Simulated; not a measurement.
The gradient vanishes at this geometry of Al(OH)3.

```xyz
7

Al     0.0003    -0.0002    -0.0001
O     -0.9335    -1.4264     0.1031
H     -1.8281    -1.4497    -0.2637
O     -0.6453     1.3897    -0.7537
H     -0.1202     2.1997    -0.8135
O      1.5791     0.0361     0.6500
H      1.9480    -0.7490     1.0778
```
Charge 0, spin multiplicity 1.

**Question.** Is this stationary point a minimum or a saddle point for PBE/def2-TZVP, restricted? Give the evidence from the Hessian.

**Answer.** Minimum. Harmonic wavenumbers (cm⁻¹): 214, 214, 273, 298, 342, 342 (the lowest ones).
